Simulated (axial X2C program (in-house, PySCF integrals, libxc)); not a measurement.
Curves of DsCl⁺ from open-shell CI on d8 s0

Calculated with an axial X2C code built on PySCF integrals: two-component X2C with atomic mean-field Coulomb and Gaunt terms, basis Ds dyall-v3z, Cl dyall-v3z (cores contracted in-house). Orbitals come from Hartree–Fock averaged over the configuration Ds d8 s0; CI then distributes these electrons over the d, s shells of Ds.

Scan along the bond; masses Ds 281 u (mass number), Cl 34.969 u. Energies in cm⁻¹ from the lowest point; levels are followed by energy order within each Ω. Lowest level at 2.179 Å: 100% d8.

```json
{"R (Å)": "2.026", "(1)Ω=4": "2810", "(1)Ω=0": "5300", "(1)Ω=1": "6542", "(1)Ω=3": "11368", "(1)Ω=2": "10920", "(2)Ω=1": "9944", "(2)Ω=0": "13119"}
{"R (Å)": "2.103", "(1)Ω=4": "537", "(1)Ω=0": "3107", "(1)Ω=1": "4222", "(1)Ω=3": "8430", "(1)Ω=2": "8288", "(2)Ω=1": "7861", "(2)Ω=0": "9801"}
{"R (Å)": "2.179", "(1)Ω=4": "0", "(1)Ω=0": "2478", "(1)Ω=1": "3628", "(1)Ω=3": "7198", "(1)Ω=2": "7343", "(2)Ω=1": "7347", "(2)Ω=0": "8524"}
{"R (Å)": "2.266", "(1)Ω=4": "816", "(1)Ω=0": "3080", "(1)Ω=1": "4375", "(1)Ω=3": "7266", "(1)Ω=2": "7685", "(2)Ω=1": "8073", "(2)Ω=0": "8753"}
{"R (Å)": "2.353", "(1)Ω=4": "2636", "(1)Ω=0": "4661", "(1)Ω=1": "6131", "(1)Ω=3": "8443", "(1)Ω=2": "9062", "(2)Ω=1": "9744", "(2)Ω=0": "10167"}
{"R (Å)": "2.451", "(1)Ω=4": "5411", "(1)Ω=0": "7204", "(1)Ω=1": "8847", "(1)Ω=3": "10631", "(1)Ω=2": "11398", "(2)Ω=1": "12327", "(2)Ω=0": "12614"}
{"R (Å)": "2.571", "(1)Ω=4": "9333", "(1)Ω=0": "10937", "(1)Ω=1": "12717", "(1)Ω=3": "14009", "(1)Ω=2": "14873", "(2)Ω=1": "16019", "(2)Ω=0": "16247"}
```

(1) Fit the curves (1)Ω=4, (1)Ω=0, (1)Ω=1, (1)Ω=3, (1)Ω=2, (2)Ω=1, (2)Ω=0 near their minima.

The 7 lowest curves are shown; the next is (2)Ω=2, from 15711 cm⁻¹.

There is no dynamic correlation: spin–orbit spacings and, for f shells, spacings inside one term are the most reliable numbers, splittings between terms come out too wide, and energies between configurations are not reliable, so the lowest level need not be the ground state of the molecule. For d shells the ligand-field splittings (σ, π, δ) and their order can be off by a thousand cm⁻¹ or more. At most 4 roots were kept for each Ω > 0 (twice that for Ω = 0) within 3.2 eV of the lowest, so higher up levels can be missing between those listed; levels with Ω > 0 are doubly degenerate and listed once, Ω = 0 levels singly. Some active spinors are only partly of the character that their shell is named for, so the shell names and counts are nominal. States that fill the shells left empty in the average are placed too high.

Answers

(1) From the open-shell CI curves, Te from the lowest:

| level | Te (cm⁻¹) | Re (Å) | ωe (cm⁻¹) |
| --- | --- | --- | --- |
| (1)Ω=4 | 0 | 2.171 | 478.6 |
| (1)Ω=0 | 2485 | 2.181 | 449.3 |
| (1)Ω=1 | 3633 | 2.175 | 473.6 |
| (1)Ω=3 | 7069 | 2.217 | 441.4 |
| (1)Ω=2 | 7313 | 2.199 | 447.8 |
| (2)Ω=1 | 7350 | 2.173 | 456.7 |
| (2)Ω=0 | 8440 | 2.208 | 475.5 |

Without dynamic correlation distances can be off by several hundredths of an Å (long for ionic bonds, short for multiple bonds) and the wavenumbers are rough.

Cost: 9 timed runs behind this (inputs of 2 atoms) needed 1.6 to 35 s of wall time each (median 2.7 s), on one thread of Arm Neoverse V2. The hosts were shared, so the times are rough.
